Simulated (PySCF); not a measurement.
Order these species by their calculated properties.

All species are isolated and taken at one optimised geometry, non-relativistic unless stated. Electronic properties by PySCF.

Dipoles, sizes and rotational constants follow the conformer. The torsions of the flexible species, by atom-mapped SMILES:
- `[CH3:1][O:2][CH2:3]/[CH:4]=[CH:5]\[CH:6]([F:7])[F:8]`: C1–O2–C3–C4 -178°, O2–C3–C4–C5 -164°, C4–C5–C6–F7 -55°
- `[CH3:1][O:2][Si:3]([F:4])([CH2:5][F:6])[O:7][CH3:8]`: C1–O2–Si3–F4 -60°, O2–Si3–C5–F6 -154°, O2–Si3–O7–C8 175°
- `[OH:1][CH2:2][PH:3][CH:4]1[CH2:5][CH2:6][CH2:7]1`: O1–C2–P3–C4 -168°, C2–P3–C4–C5 60°, H–O1–C2–P3 -61°
- `[CH3:1][CH2:2][CH2:3][PH:4][C:5]([CH3:6])=[O:7]`: C1–C2–C3–P4 -179°, C2–C3–P4–C5 65°, C3–P4–C5–C6 -146°
- `[CH3:1][NH:2][c:3]1[cH:4][cH:5][c:6]([F:7])[cH:8][cH:9]1`: C1–N2–C3–C4 -16°
- `[O:1]=[C:2]([Cl:3])/[CH:4]=[C:5](/[Cl:6])[C:7]([F:8])([F:9])[F:10]`: O1–C2–C4–C5 0°, C4–C5–C7–F8 180°
- `[CH3:1][N:2]([CH3:3])[SiH2:4][C:5]#[N:6]`: C1–N2–Si4–C5 78°

The conformers of `[SiH3][C@H]1C=NNC1`, `N#C/C=C1\CC[C@@H](F)C1` and `F[C@H]1C=CCOC1` aren't listed.

Question: Rank by lowest singlet excitation, lowest first (TDDFT CAM-B3LYP/def2-SVPD at GFN2-xTB geometries).
A. `Cc1cpcpc1F`
B. `OCPC1CCC1`
C. `COC/C=C\C(F)F`
D. `[SiH3][C@H]1C=NNC1`
E. `CCCPC(C)=O`
F. `C1/C(CC[C@H]1F)=C/C#N`
G. `CO[Si](F)(CF)OC`
H. `CNc1ccc(F)cc1`

Answer: E (4.05 eV), A (4.19 eV), H (4.60 eV), D (5.39 eV), F (5.96 eV), B (6.17 eV), C (6.67 eV), G (7.70 eV).

Question: Rank by HOMO–LUMO gap, highest first (CAM-B3LYP/def2-SVPD at GFN2-xTB geometries).
A. `CO[Si](F)(CF)OC`
B. `N#C/C=C1\CC[C@@H](F)C1`
C. `F[C@H]1C=CCOC1`
D. `CCCPC(C)=O`
E. `CNc1ccc(F)cc1`
F. `O=C(Cl)/C=C(/Cl)C(F)(F)F`

Answer: A (10.92 eV), C (9.98 eV), B (8.67 eV), D (8.45 eV), F (8.05 eV), E (7.63 eV).

Question: By how much do the two ends of that ranking differ?

Answer: By 3.29 eV, between `CO[Si](F)(CF)OC` and `CNc1ccc(F)cc1`.

Question: Rank by lowest triplet excitation (Tamm–Dancoff), lowest first (TDA CAM-B3LYP/def2-SVPD at GFN2-xTB geometries).
A. `N#C/C=C1\CC[C@@H](F)C1`
B. `CN(C)[SiH2]C#N`
C. `OCPC1CCC1`
D. `CO[Si](F)(CF)OC`
E. `F[C@H]1C=CCOC1`
F. `O=C(Cl)/C=C(/Cl)C(F)(F)F`
G. `Cc1cpcpc1F`
H. `CCCPC(=O)C`

Answer: G (2.79 eV), F (3.19 eV), H (3.45 eV), A (3.58 eV), E (4.40 eV), C (5.17 eV), B (5.30 eV), D (7.24 eV).

Question: Rank by HOMO energy, highest first (CAM-B3LYP/def2-SVPD at GFN2-xTB geometries).
A. `CO[Si](F)(CF)OC`
B. `N#C[SiH2]N(C)C`
C. `O=C(Cl)/C=C(/Cl)C(F)(F)F`
D. `CNc1ccc(F)cc1`
E. `N1=C[C@H]([SiH3])CN1`
F. `N#C/C=C1\CC[C@@H](F)C1`
G. `OCPC1CCC1`
H. `Cc1cpcpc1F`

Answer: D (-6.94 eV), E (-7.37 eV), G (-8.17 eV), H (-8.27 eV), B (-8.41 eV), F (-8.99 eV), A (-9.95 eV), C (-10.27 eV).

Question: Give the two extremes of that set in hartree.

Answer: `O=C(Cl)/C=C(/Cl)C(F)(F)F`: -0.378 Eh; `CNc1ccc(F)cc1`: -0.255 Eh.

Question: Rank by static isotropic polarisability, highest first (CAM-B3LYP/def2-SVPD at GFN2-xTB geometries).
A. `[SiH3][C@H]1C=NNC1`
B. `COC/C=C\C(F)F`
C. `CN(C)[SiH2]C#N`
D. `CO[Si](F)(CF)OC`

Answer: A (74.8 au), C (72.4 au), B (68.7 au), D (66.9 au).

Question: By how much do the two ends of that ranking differ?

Answer: By 7.9 au, between `[SiH3][C@H]1C=NNC1` and `CO[Si](F)(CF)OC`.

Question: Rank by electronic spatial extent ⟨r²⟩ about the centre of nuclear charge, highest first (CAM-B3LYP/def2-SVPD at GFN2-xTB geometries).
A. `[SiH2](C#N)N(C)C`
B. `P(CO)C1CCC1`
C. `C(F)(F)(/C(Cl)=C\C(=O)Cl)F`
D. `C(/C(F)F)=C/COC`
E. `CO[Si](F)(CF)OC`

Answer: C (2043 bohr²), D (1431 bohr²), E (1237 bohr²), B (1224 bohr²), A (855 bohr²).

Cost: 11 timed runs behind this (TDDFT CAM-B3LYP/def2-SVPD; inputs of 11 to 18 atoms) needed 26 s to 2.8 min of wall time each (median 87 s), on one thread of various AMD EPYC and Arm Neoverse processors (where recorded). Some hosts were shared, so the times are rough.
